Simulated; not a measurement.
Basis sets compared for [Mn(C5H4Me)2]+ (C12H14Mn⁺). Total charge 1; triplet. Geometry PBE-D4/def2-SVP. The program on 2 threads of AMD EPYC 7R13 on a shared host and a share (18 GiB) of an NVIDIA H100 80GB HBM3; times are rough, and most runs start from earlier orbitals.

```csv
atom,x (Å),y (Å),z (Å)
Mn1,-0.0031,-0.0015,-0.0006
C2,0.7441,-1.9642,0.6878
C3,1.1617,-3.1400,-0.1327
C4,1.5864,-0.8860,1.1267
C5,0.8040,0.0246,1.9225
C6,-0.5476,-0.4776,1.9549
C7,-0.5785,-1.6906,1.1785
H8,0.3298,-3.5404,-0.7429
H9,1.4872,-3.9536,0.5522
H10,2.0193,-2.9063,-0.7919
H11,2.6521,-0.7746,0.8850
H12,1.1742,0.9294,2.4219
H13,-1.3970,-0.0264,2.4840
H14,-1.4673,-2.3061,0.9842
C15,-0.7413,1.9650,-0.6875
C16,-1.1495,3.1435,0.1338
C17,0.5780,1.6847,-1.1833
C18,0.5382,0.4715,-1.9586
C19,-0.8156,-0.0244,-1.9206
C20,-1.5906,0.8906,-1.1223
H21,-2.0160,2.9193,0.7847
H22,-1.4570,3.9644,-0.5507
H23,-0.3174,3.5300,0.7529
H24,1.4707,2.2955,-0.9923
H25,1.3835,0.0156,-2.4902
H26,-1.1921,-0.9275,-2.4184
H27,-2.6561,0.7850,-0.8770
```

The 6-31G sets use Cartesian d functions. B3LYP takes the VWN-RPA correlation. Single mean-field runs in def2-TZVP are fitted with def2-universal-jkfit.

```json
{"level": "PBE-D4/def2-SVP", "functions": "269", "energy (Eh)": "-1615.2428", "HOMO (eV)": "-9.05", "LUMO (eV)": "-8.22", "wall time": "7 s"}
{"level": "B3LYP-D4/6-31G", "functions": "165", "energy (Eh)": "-1616.3241", "HOMO (eV)": "-10.26", "LUMO (eV)": "-6.65", "wall time": "7.5 s"}
{"level": "PBE0-D4/def2-SVP", "functions": "269", "energy (Eh)": "-1615.2870", "HOMO (eV)": "-10.70", "LUMO (eV)": "-6.19", "wall time": "9 s"}
```

Question: Estimate the rows for PBE-D4/def2-TZVP, B3LYP-D4/def2-TZVP, PBE0-D4/def2-TZVP.

Answer: 
```
             level  functions  energy (Eh)  HOMO (eV)  LUMO (eV)  wall time
  PBE-D4/def2-TZVP        501   -1615.8866      -8.98      -8.20      8.5 s
B3LYP-D4/def2-TZVP        501   -1616.7421     -10.32      -6.69       11 s
 PBE0-D4/def2-TZVP        501   -1615.9226     -10.56      -6.18      9.5 s
```
